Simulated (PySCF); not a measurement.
Positional isomers: quinoline boryl. Gas-phase values, no solvent. One relaxed conformer stands for each flexible species; it need not be the lowest. Strings in code marks are SMILES.

The T1 excitation (TDA) from two functionals at the same geometries (B3LYP-D3(BJ)/def2-SVP), both in PySCF: PBE-D3(BJ)/def2-TZVP and M06-2X/def2-TZVP. Excitations are Tamm–Dancoff values on a coarser integration grid. The basis has no diffuse functions, so Rydberg states are missing or too high.

```
species                PBE-D3(BJ)/def2-TZVP (eV)
---------------------  -------------------------
`c1cccc2ccc(B)nc12`                         2.23
`c1cc2c(cc1B)nccc2`                         2.65
`Bc1ccc2ncccc2c1`                           2.67
`c12c(c(ccc2)B)cccn1`                       2.67
```

### Question
What does M06-2X/def2-TZVP give for each?

### Answer

- `c1cccc2ccc(B)nc12`: 3.02
- `c1cc2c(cc1B)nccc2`: 3.17
- `Bc1ccc2ncccc2c1`: 3.20
- `c12c(c(ccc2)B)cccn1`: 3.08
Over these rows, drawn at random from the members with no instability flagged (it was tested for open shells, ions and some series alone), PBE minus M06-2X: mean -0.56 eV, from -0.79 eV to -0.42 eV.
